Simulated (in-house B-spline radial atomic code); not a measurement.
The outermost shell (largest non-relativistic mean radius) with and without relativity; Dirac values are averaged over j. Computed with a radial B-spline atomic code at the basis-set limit: non-relativistic Hartree-Fock and Dirac-Hartree-Fock, averages of the configuration (point nuclei without relativity, finite nuclei with it).

For ions that NIST doesn't list, the configuration is carried over from the isoelectronic series.

```csv
ion,configuration,outermost shell,radius non-relativistic (bohr),radius Dirac (bohr),radius change (%),level non-relativistic (eV),level Dirac (eV),spin-orbit splitting (eV)
Db6+,[Rn] 5f13,6p,1.4267,1.32,-7.478,-107.157,-117.1,27.663
Sg6+,[Rn] 5f14,6p,1.4118,1.3022,-7.7593,-108.276,-118.87,29.3
Bh6+,[Rn] 5f14 6d1,6d,1.6713,1.7019,1.8333,-75.660,-72.844,2.3388
Hs6+,[Rn] 5f14 6d2,?,?,?,?,?,?,?
Mt6+,[Rn] 5f14 6d3,?,?,?,?,?,?,?
Ds6+,[Rn] 5f14 6d4,6d,1.5325,1.5575,1.6273,-83.985,-80.898,3.3596
```

(1) Fill in the row of Hs6+.

(2) Fill in the row of Mt6+.

Answers

(1) outermost shell: 6d; radius non-relativistic (bohr): 1.6218; radius Dirac (bohr): 1.6504; radius change (%): 1.763; level non-relativistic (eV): -78.433; level Dirac (eV): -75.524; spin-orbit splitting (eV): 2.658.

(2) outermost shell: 6d; radius non-relativistic (bohr): 1.5756; radius Dirac (bohr): 1.6023; radius change (%): 1.6938; level non-relativistic (eV): -81.207; level Dirac (eV): -78.209; spin-orbit splitting (eV): 2.9982.

Cost: 12 timed runs behind this took 0.1 to 2.2 s of wall time each (median 0.85 s), on one thread (processor not recorded).
